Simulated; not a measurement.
The pair A = HF (SMILES F) (first 2 atoms), B = CHF3 (SMILES FC(F)F); geometry from B3LYP-D3(BJ)/def2-TZVP.
(charge 0, multiplicity 1):
```xyz
7

F      0.250     0.233    -0.144
H     -0.025     0.914     0.423
F     -0.176     1.119     2.439
C      0.208    -0.056     3.004
F     -0.832    -0.539     3.687
F      1.202     0.207     3.855
H      0.526    -0.749     2.226
```

Cores are frozen in the correlated methods. MP2 and its Hartree–Fock in aug-cc-pVQZ, aug-cc-pVTZ are density fitted.

The values were computed with an electronic-structure code (Gaussian orbitals).

The counterpoise-corrected interaction energy is E(AB) − E(A in the pair's basis) − E(B in the pair's basis). Total energies (hartree):

```json
[
 {"level": "HF/aug-cc-pVTZ", "AB": "-436.9733493", "A in the pair's basis": "-100.0605418", "B in the pair's basis": "-336.9098099"},
 {"level": "MP2/aug-cc-pVTZ", "AB": "-438.1916318", "A in the pair's basis": "-100.3411179", "B in the pair's basis": "-337.8461687"},
 {"level": "HF/aug-cc-pVQZ", "AB": "-437.0041162", "A in the pair's basis": "-100.0679310", "B in the pair's basis": "-336.9331378"},
 {"level": "MP2/aug-cc-pVQZ", "AB": "-438.3138681", "A in the pair's basis": "-100.3697384", "B in the pair's basis": "-337.9395497"},
 {"level": "MP2/aug-cc-pVDZ", "AB": "-437.8224593", "A in the pair's basis": "-100.2565059", "B in the pair's basis": "-337.5619675"},
 {"level": "CCSD(T)/aug-cc-pVDZ", "AB": "-437.8624010", "A in the pair's basis": "-100.2644382", "B in the pair's basis": "-337.5937909"}
]
```

Question: Work out the counterpoise-corrected interaction energy at the basis-set limit: extrapolate the MP2 correlation part as X⁻³, take Hartree–Fock from the larger set, and add the CCSD(T) − MP2 difference of aug-cc-pVDZ.

Answer: 
1. Differences (1 hartree = 627.509 kcal/mol): HF/aug-cc-pVTZ -1.881; MP2/aug-cc-pVTZ -2.727; HF/aug-cc-pVQZ -1.912; MP2/aug-cc-pVQZ -2.874; MP2/aug-cc-pVDZ -2.501; CCSD(T)/aug-cc-pVDZ -2.618.
2. Correlation parts, MP2 less HF: -0.846 in aug-cc-pVTZ (X = 3), -0.962 in aug-cc-pVQZ (X = 4).
3. Limit (4³·(-0.962) − 3³·(-0.846))/(4³ − 3³) = -1.046; with HF/aug-cc-pVQZ it gives -2.959.
4. CCSD(T) less MP2 in aug-cc-pVDZ: -0.117.
Result: -3.08 kcal/mol, against -2.73 at MP2/aug-cc-pVTZ. It is an estimate of this method's limit, not of the exact value.

The program is an electronic-structure code.
